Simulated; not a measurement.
Reactions of `O[SiH2]PS`.

Gas-phase electronic energies from the program, PBE0-D4/def2-TZVP geometries. CCSD(T)/CBS is the MP2 limit (def2-TZVPP, def2-QZVPP) plus CCSD(T) − MP2 in def2-TZVPP, frozen cores. This one scheme is used for every species, atoms too. DFT in def2-TZVPP. Open shells (•) are unrestricted, without spin–orbit coupling. Spin–orbit coupling would lower the free atoms: a little for O, S, Si. Bonds to Ge, Se are less sure, by a few kJ/mol each and by 10 to 20 or more in all where they break to atoms, as the def2 sets lack core-valence functions. Scalar relativity is left out up to krypton. One conformer a species, not always the lowest.

```
                                                         reaction  MP2/CBS(def2) (eV)  r2SCAN-D4 (eV)  CCSD(T)/CBS(def2) (eV)
                                    `O[SiH2]PS` → `O[SiH]` + `PS`                2.36            2.35                    2.17
                            `O[SiH2]PS` + H₂O → `O[SiH2]O` + `PS`               -0.88           -0.88                   -0.88
                  `O[SiH2]PS` + `N[SiH3]` → `[SiH3]NPS` + silanol                0.15            0.22                    0.17
                            `O[SiH2]PS` + `BN` → `NBPS` + silanol                0.24            0.26                    0.23
                `O[SiH2]PS` + `CC(O)=S` → `CC(=S)O[SiH2]O` + `PS`               -0.54           -0.45                   -0.54
      `O[SiH2]PS` + `NB[Se][SiH3]` → `NBPS` + `O[SiH2][Se][SiH3]`                0.04            0.07                    0.04
`O[SiH2]PS` + `B[SiH](C)[SiH3]` → `O[SiH2]P[SiH3]` + `B[SiH](C)S`               -0.87           -0.73                   -0.79
      `O[SiH2]PS` + `OC#[C][GeH3]` → `O[SiH2]C#[C][GeH3]` + `OPS`               -1.36           -1.14                   -1.30
                          `O[SiH2]PS` → 5 H• + O• + P• + S• + Si•               29.19           28.95                   28.99
```

Largest T1 diagnostic: 0.017, for `CC(O)=S`.

Wall-clock times of runs on species here (3 to 13 atoms): PBE0-D4/def2-TZVPP single point (20 runs), 0.2 to 8.5 s each on 2 to 4 threads, plus one NVIDIA H100 GPU for one of the runs; CCSD(T)/def2-QZVPP single point (5 runs), 1.4 to 49 s each on 2 to 4 threads; PBE0-D4/def2-TZVP relaxation (19 runs), 0.8 s to 1.8 min each on 2 to 4 threads, plus one NVIDIA H100 GPU for one of the runs; PBE0-D4/def2-TZVP vibrational analysis (16 runs), 0.8 s to 5.8 min each on 2 to 4 threads. They ran on various AMD EPYC, Arm Neoverse and Intel Xeon processors (where recorded). Some hosts and some GPUs were shared, and the program was a development build.
